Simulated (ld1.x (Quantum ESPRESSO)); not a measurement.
**PBE PAW dataset for europium (Eu), scalar-relativistic all-electron reference.**

ld1.x (Quantum ESPRESSO) 7.5 input, shortened:

```
&input
   title='Eu', zed=63., rel=1, dft='PBE', iswitch=3,
   config='[Xe] 4f7 5d0 6s2 6p0'
 /
 &inputp
   pseudotype=3, lpaw=.true., tm=.true., lloc=-2, rcloc=0.95,
   nlcc=.true., new_core_ps=.true.,
   which_augfun='GAUSS', rmatch_augfun=0.60
 /
8
5S  1  0   2.00   0.00  2.15  2.30  0.0
6S  2  0   2.00   0.00  2.15  2.30  0.0
5P  2  1   6.00   0.00  2.35  2.65  0.0
6P  3  1   0.00   0.00  2.35  2.65  0.0
5D  3  2   0.00   0.00  2.10  2.35  0.0
5D  3  2   0.00   1.65  2.10  2.35  0.0
4F  4  3   7.00   0.00  0.85  0.95  0.0
4F  4  3   0.00   1.00  0.85  0.95  0.0
 &test
   configts(1)='4f7 5s2 5p6 5d0 6s2 6p0'
 /
```

All-electron outer shells of the reference configuration (PBE, scalar-relativistic, ld1.x):

```tsv
shell	level (eV)	outermost node (bohr)	outermost maximum (bohr)
4p	-258.32	0.30	0.55
4d	-134.83	0.27	0.57
5s	-44.66	0.67	1.23
5p	-23.77	0.72	1.41
6s	-3.62	1.67	3.60
4f	-2.72	–	0.60
5d	-1.56	0.82	2.16
6p	-1.20	2.02	4.93
```

Calculated quality:

| Item | Value |
| --- | --- |
| Ghost test | ghost state, extra bound levels that the all-electron valence spectrum of the same l lacks: s at -94.2 eV (p not tested); a true bound ghost makes a file unfit for plane-wave use (spherical-Bessel basis up to 400 Ry, 20 bohr box) |
| Configuration tests | test run stopped at test 2 of 7 (negative rho) |
| Lowest eigenvalue of the overlap operator | -0.52 (p channel); it is negative, so in a basis up to 400 Ry S is not positive definite and the file is unfit for use |

Note: ghost state, extra bound levels that the all-electron valence spectrum of the same l lacks: s at -94.2 eV (p not tested). A true bound ghost makes a file unfit for plane-wave use. Its overlap operator is not positive definite in a basis up to 400 Ry (lowest eigenvalue p -0.52), so the file is unfit for use: the generalised eigenproblem breaks down once the basis is large enough, and its test numbers describe a broken file.

Generation and tests took about 1.7 s on one core of a shared server CPU.
